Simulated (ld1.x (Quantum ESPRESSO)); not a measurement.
## Pu: PAW pseudisation with LDA (PZ), scalar-relativistic reference atom.

Input for ld1.x (Quantum ESPRESSO) 7.5:

```
&input
   title='Pu', zed=94., rel=1, dft='PZ', iswitch=3,
   config='[Rn] 5f6 6d1 7s1 7p0',
   nld=4, rlderiv=5.10, eminld=-6.0, emaxld=5.0, deld=0.02
 /
 &inputp
   pseudotype=3, lpaw=.true., tm=.true., lloc=-2, rcloc=4.40,
   nlcc=.true., new_core_ps=.true.,
   which_augfun='PSQ', rmatch_augfun_nc=.true.,
   file_pseudopw='Pu.UPF', file_wfcaegen='ae.wfc', file_wfcncgen='nc.wfc', file_beta='beta', file_chi='chi', file_wfcusgen='us.wfc'
 /
8
6S  1  0   2.00   0.00  2.05  2.30  0.0
7S  2  0   1.00   0.00  2.05  2.30  0.0
6P  2  1   6.00   0.00  2.35  2.95  0.0
7P  3  1   0.00   0.00  2.35  2.95  0.0
6D  3  2   1.00   0.00  4.05  4.70  0.0
6D  3  2   0.00   1.25  4.05  4.70  0.0
5F  4  3   6.00   0.00  0.90  1.05  0.0
5F  4  3   0.00   2.75  0.90  1.05  0.0
 &test
   configts(1)='5f6 6s2 6p6 6d1 7s1 7p0'
 /
```

Command:

```bash
ld1.x < Pu.in > Pu.out
```

The program printed (shortened: banner, matrices, multipoles, cross overlaps and the repeated all-electron block are left out):

```
Program LD1 v.7.5
     --------------------------- All-electron run ----------------------------

     Pu
     scalar relativistic calculation

     atomic number is 94.00
     dft =PZ   lsd =0 sic =0 latt =0  beta=0.20 tr2=1.0E-14
     Exchange-correlation= PZ
                           (   1   1   0   0   0   0   0)
     mesh =1293 r(mesh) = 100.15362 a.u. xmin = -7.00 dx = 0.01250
     1 Ry =  13.60569312 eV, c = 137.03599908

     n l     nl                  e(Ry)          e(Ha)          e(eV)
     1 0     1S 1( 2.00)     -8990.3357     -4495.1678   -122319.7485
     2 0     2S 1( 2.00)     -1694.8185      -847.4093    -23059.1811
     2 1     2P 1( 6.00)     -1396.4426      -698.2213    -18999.5699
     3 0     3S 1( 2.00)      -430.7420      -215.3710     -5860.5429
     3 1     3P 1( 6.00)      -348.4225      -174.2112     -4740.5295
     4 0     4S 1( 2.00)      -110.9661       -55.4830     -1509.7703
     4 1     4P 1( 6.00)       -84.1158       -42.0579     -1144.4536
     3 2     3D 1(10.00)      -279.5969      -139.7985     -3804.1100
     5 0     5S 1( 2.00)       -24.7758       -12.3879      -337.0919
     5 1     5P 1( 6.00)       -16.3569        -8.1785      -222.5472
     4 2     4D 1(10.00)       -58.0058       -29.0029      -789.2091
     6 0     6S 1( 2.00)        -3.5812        -1.7906       -48.7243
     5 2     5D 1(10.00)        -7.7582        -3.8791      -105.5555
     4 3     4F 1(14.00)       -30.6064       -15.3032      -416.4212
     6 1     6P 1( 6.00)        -1.6200        -0.8100       -22.0416
     5 3     5F 1( 6.00)        -0.1213        -0.0607        -1.6507
     6 2     6D 1( 1.00)        -0.0928        -0.0464        -1.2628
     7 0     7S 1( 1.00)        -0.2855        -0.1427        -3.8843
     7 1     7P 1( 0.00)        -0.0754        -0.0377        -1.0262

     final scf error:  8.9E-15 reached in  45 iterations

     Etot =  -59112.723689 Ry,  -29556.361845 Ha, -804269.578184 eV

     Ekin =   70269.397004 Ry,   35134.698502 Ha,  956063.851580 eV
     Encl = -150379.246455 Ry,  -75189.623228 Ha,-2046013.879338 eV
     Eh   =   21950.016200 Ry,   10975.008100 Ha,  298645.184461 eV
     Exc  =    -952.890439 Ry,    -476.445219 Ha,  -12964.734887 eV

     normalization and overlap integrals

     s(1S/1S) =  1.000000  <r> =   0.0132  <r2> =    0.0002  r(max) =   0.0078
     s(2S/2S) =  1.000000  <r> =   0.0554  <r2> =    0.0037  r(max) =   0.0465
     s(2P/2P) =  1.000000  <r> =   0.0520  <r2> =    0.0033  r(max) =   0.0400
     s(3S/3S) =  1.000000  <r> =   0.1431  <r2> =    0.0235  r(max) =   0.1329
     s(3P/3P) =  1.000000  <r> =   0.1480  <r2> =    0.0254  r(max) =   0.1362
     s(4S/4S) =  1.000000  <r> =   0.3093  <r2> =    0.1079  r(max) =   0.2957
     s(4P/4P) =  1.000000  <r> =   0.3343  <r2> =    0.1268  r(max) =   0.3148
     s(3D/3D) =  1.000000  <r> =   0.1347  <r2> =    0.0212  r(max) =   0.1115
     s(5S/5S) =  1.000000  <r> =   0.6385  <r2> =    0.4557  r(max) =   0.6106
     s(5P/5P) =  1.000000  <r> =   0.7207  <r2> =    0.5829  r(max) =   0.6748
     s(4D/4D) =  1.000000  <r> =   0.3464  <r2> =    0.1380  r(max) =   0.3188
     s(6S/6S) =  1.000000  <r> =   1.4149  <r2> =    2.2393  r(max) =   1.2927
     s(5D/5D) =  1.000000  <r> =   0.8432  <r2> =    0.8077  r(max) =   0.7647
     s(4F/4F) =  1.000000  <r> =   0.3405  <r2> =    0.1354  r(max) =   0.2744
     s(6P/6P) =  1.000000  <r> =   1.7830  <r2> =    3.5939  r(max) =   1.5593
     s(5F/5F) =  1.000000  <r> =   1.4580  <r2> =    2.8266  r(max) =   0.9942
     s(6D/6D) =  1.000000  <r> =   3.8212  <r2> =   18.3173  r(max) =   2.5388
     s(7S/7S) =  1.000000  <r> =   4.1458  <r2> =   19.5511  r(max) =   3.4702
     s(7P/7P) =  1.000000  <r> =   6.4962  <r2> =   48.7135  r(max) =   5.3079

     ------------------------ End of All-electron run ------------------------

     --------------------- Generating PAW atomic setup --------------------

      Generating local potential from pseudized AE potential:
      Matching radius rcloc =   4.4000
      Enforcing V''(0)=0 (lloc=-2)

      Local pseudo, rcloc= 4.400 Estimated cut-off energy=     1.63 Ry

      Computing core charge for nlcc:

       r > 1.03 : true rho core
      Core charge pseudized with two Bessel functions
      Integrated core pseudo-charge :  29.38
      Wfc-us  6S rcutus= 2.297  Estimated cut-off energy=    10.60 Ry
      Wfc-us  7S rcutus= 2.297  Estimated cut-off energy=    21.24 Ry
      Wfc-us  6P rcutus= 2.950  Estimated cut-off energy=     9.94 Ry
      Wfc-us  7P rcutus= 2.950  Estimated cut-off energy=    18.44 Ry
      Wfc-us  6D rcutus= 4.743  Estimated cut-off energy=     5.14 Ry
      Wfc-us  6D rcutus= 4.743  Estimated cut-off energy=     5.63 Ry
      Wfc-us  5F rcutus= 1.058  Estimated cut-off energy=   136.63 Ry
      Wfc-us  5F rcutus= 1.058  Estimated cut-off energy=   143.69 Ry

     Required augmentation: PSQ   radius:    4.700000

     Q pseudized with Bessel functions
     Expected ecutrho=     677.2918 due to l1=  3   l2=  3

     Estimated PAW energy =-1070.434954 Ryd

     ------------------- End of pseudopotential generation -------------------

     Computing logarithmic derivative in   5.08083
     Computing logarithmic derivative in   5.08083
     Computing the partial wave expansion
     R is outside the sphere for l=    0 j= 0.00
     R is outside the sphere for l=    0 j= 0.00
     R is outside the sphere for l=    1 j= 0.00
     R is outside the sphere for l=    1 j= 0.00
     R is outside the sphere for l=    2 j= 0.00
     R is outside the sphere for l=    2 j= 0.00
     R is outside the sphere for l=    3 j= 0.00
     R is outside the sphere for l=    3 j= 0.00

     ---------------------- Testing the pseudopotential ----------------------

     Pu
     scalar relativistic calculation

     atomic number is 94.00   valence charge is 16.00
     dft = SLA  PZ   NOGX NOGC   lsd =0 sic =0 latt =0  beta=0.20 tr2=1.0E-14
     mesh =1293 r(mesh) = 100.15362 xmin = -7.00 dx = 0.01250

     n l     nl             e AE (Ry)        e PS (Ry)    De AE-PS (Ry)
     4 3     5F   1( 6.00)       -0.12133       -0.12133        0.00000
     1 0     6S   1( 2.00)       -3.58117       -3.58118        0.00000
     2 1     6P   1( 6.00)       -1.62003       -1.62003        0.00001
     3 2     6D   1( 1.00)       -0.09281       -0.09282        0.00001
     2 0     7S   1( 1.00)       -0.28549       -0.28550        0.00001
     3 1     7P   1( 0.00)       -0.07542       -0.07543        0.00001

     eps = 4.4E-15  iter =  6

     Etot =  -59112.723689 Ry,  -29556.361845 Ha, -804269.578184 eV
     Etotps = -1070.434954 Ry,    -535.217477 Ha,  -14564.009489 eV

     Ekin =     297.244672 Ry,     148.622336 Ha,    4044.219784 eV
     Encl =    -544.141488 Ry,    -272.070744 Ha,   -7403.422101 eV
     Ehrt =     129.352312 Ry,      64.676156 Ha,    1759.927860 eV
     Ecxc =    -952.890449 Ry,    -476.445225 Ha,  -12964.735033 eV
     (Ecc =     -89.956049 Ry,     -44.978024 Ha,   -1223.914395 eV)

     ---------------------- End of pseudopotential test ----------------------
```

Generation and configuration tests took about 3.6 s on one core of a shared server CPU.

Transferability test of the new file with ld1.x, input:

```
&input
   title='Pu', zed=94., rel=1, dft='PZ', iswitch=2,
   config='[Rn] 5f6 6d1 7s1 7p0'
 /
 &test
   file_pseudo='Pu.UPF', nconf=10,
   configts(1)='5f6 6s2 6p6 6d1 7s1 7p0',
   configts(2)='5f6 6s2 6p6 6d0 7s2 7p0',
   configts(3)='5f6 6s2 6p6 6d0 7s1 7p0',
   configts(4)='5f6 6s2 6p6 6d0 7s0 7p0',
   configts(5)='5f6 6s1 6p6 6d0 7s2 7p0',
   configts(6)='5f5 6s2 6p6 6d1 7s1 7p0',
   configts(7)='5f6 6s2 6p6 6d0 7s0 7p2',
   configts(8)='5f5 6s2 6p6 6d0 7s0 7p0',
   configts(9)='5f6 6s2 6p6 6d1 7s1 7p0', lsdts(9)=1,
   configts(10)='5f6 6s2 6p6 6d0 7s2 7p0', lsdts(10)=1
 /
```

```bash
ld1.x < Pu.test.in > Pu.test.out
```

Pseudopotential blocks of its output, shortened (energy terms left out):

```
     ---------------------- Testing the pseudopotential ----------------------

     n l     nl             e AE (Ry)        e PS (Ry)    De AE-PS (Ry)
     4 3     5F   1( 6.00)       -0.12133       -0.12133        0.00000
     1 0     6S   1( 2.00)       -3.58117       -3.58118        0.00000
     2 1     6P   1( 6.00)       -1.62003       -1.62003        0.00001
     3 2     6D   1( 1.00)       -0.09281       -0.09282        0.00001
     2 0     7S   1( 1.00)       -0.28549       -0.28550        0.00001
     3 1     7P   1( 0.00)       -0.07542       -0.07543        0.00001

     eps = 5.5E-15  iter =  6

     Etot =  -59112.723688 Ry,  -29556.361844 Ha, -804269.578165 eV
     Etotps = -1070.434954 Ry,    -535.217477 Ha,  -14564.009488 eV

     ---------------------- End of pseudopotential test ----------------------
```

The test run then stopped with an error in new_paw_hamiltonian: “negative rho”.
